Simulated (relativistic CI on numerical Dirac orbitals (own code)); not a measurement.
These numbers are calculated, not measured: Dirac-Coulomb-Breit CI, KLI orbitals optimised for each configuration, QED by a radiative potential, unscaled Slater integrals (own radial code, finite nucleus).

The strongest absorption lines from the ground level of an ion, among the configurations computed and to levels below about 291 eV (vacuum wavelength in nm, gf): 5.1407 (14), 5.2099 (5.4), 5.2856 (0.57), 5.2982 (1.9), 5.6706 (1.1), 6.4211 (1), 6.4247 (1.3), 6.5547 (1.3).

Problem. Which ion is it?
A. Bh XXXIX
B. Bh XXXVII
C. Md XXXI
D. Rf XXXIV

Solution. B. Bh XXXVII has 71 electrons and the ground level 5s2 5p6 5d3 2D_3/2; the strongest line goes to 5s2 5p6 5d2 5f 2F°_5/2. The pattern of lines fixes the number of electrons, and along that sequence the line energies rise steadily with the charge (about as its square where n changes within one kind of shell, about linearly where n is kept but much faster in heavy ions where fine structure, which grows about as Z⁴, sets the gap, and irregularly where shells cross), which fixes Z. Configurations outside the model, such as inner-shell arrays, can give stronger lines. At this charge energies of transitions that change n are usually good to better than 1 %, and those within a shell (Δn = 0) to a few per cent. Terms inside the open d or f shell come out 10 to 20 % too wide with unscaled integrals.

LS names give the leading component of a level, which can be under half, so a name can repeat, a term be missing and a line seem to break the LS rules.

The run behind this took 2.4 s of wall time on one thread of Intel Xeon 6975P-C (Granite Rapids). The host was shared with other jobs, which can slow a run.
